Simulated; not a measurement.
Reaction (substitution at a C–Si bond): `C[Si](C)(F)P` + `O[SiH2]N[SiH2]F` → `CN([SiH2]O)[SiH2]F` + `C[SiH](F)P`

Isolated molecules relaxed with PBE0-D4/def2-TZVP; ΔE leaves out vibrations. CCSD(T)/CBS is the MP2 limit (def2-TZVPP, def2-QZVPP) plus CCSD(T) − MP2 in def2-TZVPP, frozen cores. DFT in def2-TZVPP. Each species was taken in one conformer, which may not be the lowest.

`C[Si](C)(F)P`:

Cartesian coordinates in Å:
```
C -1.066 -0.446 1.324
Si 0.258 -0.196 0.043
C 0.727 1.592 -0.158
F 1.570 -0.985 0.546
P -0.446 -1.013 -1.933
H -1.308 -1.504 1.441
H -1.980 0.082 1.040
H -0.737 -0.063 2.294
H -0.133 2.182 -0.485
H 1.522 1.711 -0.898
H 1.082 2.003 0.791
H 0.857 -0.999 -2.499
H -0.347 -2.364 -1.505
```

`O[SiH2]N[SiH2]F`:

Z-matrix (Å, degrees):
```
Si
N 1 1.727
O 1 1.643 2 113.2
H 1 1.479 2 111.3 3 116.1
H 1 1.485 2 104.8 3 -122.2
Si 2 1.708 1 127.9 3 118.4
H 2 1.012 1 116.0 3 -67.3
H 3 0.958 1 117.8 2 -60.3
F 6 1.600 2 112.5 1 89.8
H 6 1.480 2 109.6 1 -152.6
H 6 1.479 2 108.7 1 -28.3
```

`CN([SiH2]O)[SiH2]F`:

```xyz
14

C     0.792    1.371   -0.122
N    -0.081    0.196   -0.218
Si    0.699   -1.340   -0.349
O     1.621   -1.725    0.957
Si   -1.762    0.419   -0.024
F    -2.169    0.640    1.513
H     1.645    1.271   -0.800
H     1.181    1.511    0.891
H     0.251    2.278   -0.406
H     1.677   -1.295   -1.459
H    -0.381   -2.333   -0.568
H     1.174   -1.864    1.794
H    -2.173    1.659   -0.724
H    -2.475   -0.790   -0.486
```

`C[SiH](F)P`:

Z-matrix (Å, degrees):
```
C
Si 1 1.856
H 1 1.093 2 110.3
H 1 1.093 2 110.6 3 119.7
H 1 1.092 2 111.0 3 -119.9
F 2 1.607 1 108.0 3 -178.5
P 2 2.250 1 115.4 3 61.7
H 2 1.487 1 111.1 3 -61.0
H 7 1.422 2 93.9 1 33.3
H 7 1.423 2 91.1 1 -60.1
```

```json
{"level": "CAM-B3LYP-D4", "ΔE (kJ/mol)": "92.5"}
{"level": "revPBE", "ΔE (kJ/mol)": "94.6"}
{"level": "BLYP", "ΔE (kJ/mol)": "91.7"}
{"level": "CCSD/CBS(def2)", "ΔE (kJ/mol)": "95.4"}
```

Task: What does CCSD(T)/CBS give? (Estimate.)

Result: Computed: +94.9 kJ/mol. The listed levels differ from it by -2.4, -0.3, -3.2, 0.5 kJ/mol.

Task: What do rigid-rotor, harmonic-oscillator terms from PBE0-D4/def2-TZVP frequencies (298.15 K, 1 bar) make of the CCSD(T)/CBS value? (An estimate is asked.)

Result: The calculation gave: ΔZPE = -0.7 kJ/mol, ΔH = +93.2 kJ/mol, ΔS = -3 J/(mol·K), ΔG = +94.1 kJ/mol. Modes under 50 cm⁻¹ make the entropy rough.

Largest T1 diagnostic among the species: 0.012.

At CCSD(T), def2-SVP lies −17.0 kJ/mol from the extrapolated value and def2-TZVPP −2.6 kJ/mol. Leaving LDA and LC-ωPBE aside and taking each functional with its dispersion term where it has one, the values, not all of them listed here, spread over 10.6 kJ/mol, from BLYP-D4 to B97M-V.

CCSD(T)/CBS has its own doubt, a few kJ/mol and more with outer-core shells, so smaller differences from it don't rank the levels.

Wall times of runs on species here (10 to 14 atoms): BLYP-D4/def2-TZVPP single point (4 runs), 2.3 to 3.5 s each on 2 to 4 threads, plus one NVIDIA H100 GPU for one of the runs; PBE0-D4/def2-TZVPP single point (4 runs), 3.6 to 6.5 s each on 2 to 4 threads, plus one NVIDIA H100 GPU for one of the runs; CCSD(T)/def2-SVP single point (4 runs), 4.3 to 8 s each on 2 to 4 threads, plus one NVIDIA H100 GPU for one of the runs; B97M-V/def2-TZVPP single point (4 runs), 7.5 to 14 s each on 2 to 4 threads, plus one NVIDIA H100 GPU for one of the runs; PBE0-D4/def2-TZVP relaxation (4 runs), 32 to 58 s each on 2 to 4 threads, plus one NVIDIA H100 GPU for one of the runs; PBE0-D4/def2-TZVP vibrational analysis (4 runs), 2.5 to 3.7 min each on 2 to 4 threads, plus one NVIDIA H100 GPU for one of the runs. The processor was Arm Neoverse V1 (where recorded). Some hosts and some GPUs were shared, and the program was a development build.
